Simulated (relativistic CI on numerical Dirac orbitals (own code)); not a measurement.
Cm LXXXIII: sensitivity of the levels to the model

Base calculation: Dirac-Coulomb-Breit CI, separate exchange-only KLI orbitals for each configuration, a model potential for QED, unscaled Slater integrals.

Configuration list (outside the closed core [Ne]): 3s2 3p2, 3s2 3p 3d, 3s 3p3, 3s2 3d2, 3p4, 3s 3p2 3d, 3p2 3d2, 3s 3p 3d2, 3p3 3d, 3s2 3d 4s, 3s2 3d 4p, 3s2 3p 4s, 3s 3p 3d 4s, 3s2 3p 4p, 3p3 4s, 3s 3p 3d 4p, 3p3 4p, 3s2 3p 4d, 3s2 3p 4f, 3s 3p2 4s, 3p2 3d 4s, 3p2 3d 4p, 3s 3p2 4p, 3s 3p2 4d, 3s 3p2 4f, 3s2 4s2, 3s2 3p 5s, 3s2 4s 4p, 3s2 3p 5p, 3s2 3p 5d, 3s2 3p 5f, 3s2 4p2, 3s2 3p 5g, 3s 3p 4s2, 3s 3p 4s 4p, 3s 3p2 5s. Levels of other configurations are missing.

Variants: (1) only the first 3 configurations. Shifts of the energy above 3s2 3p2 3P_0, in eV, for the lowest level and the first level of each name with at least 55 % of one term (blank where a level changes its place among those of its configuration and J or its character, or is not in the variant):

| Level | Base | Δ(1) |
| --- | --- | --- |
| 3s2 3p2 3P_0 | 0.00 | 0.00 |
| 3s2 3p2 3P_1 | 1284.63 | +0.14 |
| 3s2 3p2 1D_2 | 1296.56 | +0.76 |
| 3s2 3p 3d 3F°_2 | 1590.05 | -1.39 |
| 3s2 3p2 3P_2 | 2592.84 | +3.90 |
| 3s2 3p2 1S_0 | 2621.32 | +5.64 |
| 3s 3p3 3D°_3 | 2844.35 | -0.74 |
| 3s 3p3 3P°_0 | 2855.52 | +1.10 |
| 3s2 3p 3d 3P°_0 | 2944.32 | +1.04 |
| 3s 3p2 3d 5D_0 | 3112.40 |  |
| 3s2 3p 3d 3F°_4 | 3164.08 | +1.10 |
| 3s2 3p 3d 3D°_3 | 3206.65 | +2.51 |
| 3s2 3p 3d 1P°_1 | 3222.88 | +1.80 |
| 3s 3p2 3d 3G_5 | 3413.84 |  |

At this charge energies of transitions that change n are usually good to better than 1 %, and those within a shell (Δn = 0) to a few per cent.

Ionisation energy from the two ground configurations alone: base 12741 eV. The NIST ASD value (theoretical) is 12740 eV.

LS names give the leading component of a level, which can be under half, so a name can repeat, a term be missing and a line seem to break the LS rules.

Of two timed runs behind this, the shorter needed 0.1 s of wall time and the longer 2.7 s, on one thread (processor not recorded).
